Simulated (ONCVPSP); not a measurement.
Plane-wave convergence, ONCV potential for Ti (Z = 22)

ONCVPSP 4.0.1 input, shortened (lines: element, Z, core and valence counts, functional; n l f; lmax; l rc ep ncon nbas qcut; lloc lpopt rc5 dvloc0; l nproj debl; icmod fcfact rcfact), LDA (Perdew-Zunger), scalar-relativistic:

```
  Ti 22.00    3    4        3      upf
    1    0    2.00
    2    0    2.00
    2    1    6.00
    3    0    2.00
    3    1    6.00
    3    2    3.00
    4    0    1.00
    2
    0    1.35    0.00    3    6    8.90
    1    1.25    0.00    4    8    9.10
    2    1.60    0.00    4    9   11.70
    4    5    1.15    0.00
    0    2    0.40
    1    1    2.20
    2    2    1.40
    3    5.50    1.55
```

Question: For each optimised wave give the share of its norm inside rc, the residual kinetic energy above qcut (Ha) and the cutoffs (Ha) for errors of 10, 1, 0.1 and 0.01 mHa per electron.

Answer:

```tsv
wave	norm inside rc	residual KE	10 mHa	1 mHa	0.1 mHa	0.01 mHa
3s	0.826	3.6e-06	20.8	27.4	32.5	37.1
4s	0.030	4.7e-07	11.8	22.0	29.0	34.0
3p	0.684	7.6e-06	14.8	18.9	28.5	40.0
3d	0.508	3.9e-06	32.1	40.9	48.2	55.7
d projector 2	0.217	3.1e-08	35.6	44.7	52.0	57.8
```

The occupied waves need 41 Ha and 48 Ha for 1 and 0.1 mHa. 2 of 4 tests not solved or not reliable.

Cost: the ONCVPSP run behind this took 2.3 s (wall time) on one thread (processor not recorded).
